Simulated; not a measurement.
Cartesian coordinates in Å:
```
S -2.147 0.135 -0.438
B -0.411 0.131 -0.094
N 0.633 -0.887 0.214
C 1.320 0.187 0.242
O 0.475 1.258 -0.031
H -2.248 -1.201 -0.325
H 2.378 0.378 0.431
```

The species carries charge 0 and has multiplicity 1.

List the B3LYP/def2-TZVPP orbital energies in eV. (An estimate is asked.)

The program gave: Occupied: -2418.70, -521.47, -389.31, -280.39, -216.74, -186.13, -161.29, -161.19, -161.13, -30.24, -24.50, -21.12, -17.39, -14.07, -13.00, -12.65, -12.61, -11.25, -9.74, -8.39, -8.17, -8.11. Lowest empty: -1.91, -0.23, 0.98, 1.05, 1.64, 1.96, 2.40, 3.22.

B3LYP here is the variant with VWN-RPA as its local correlation; programs differ in this.
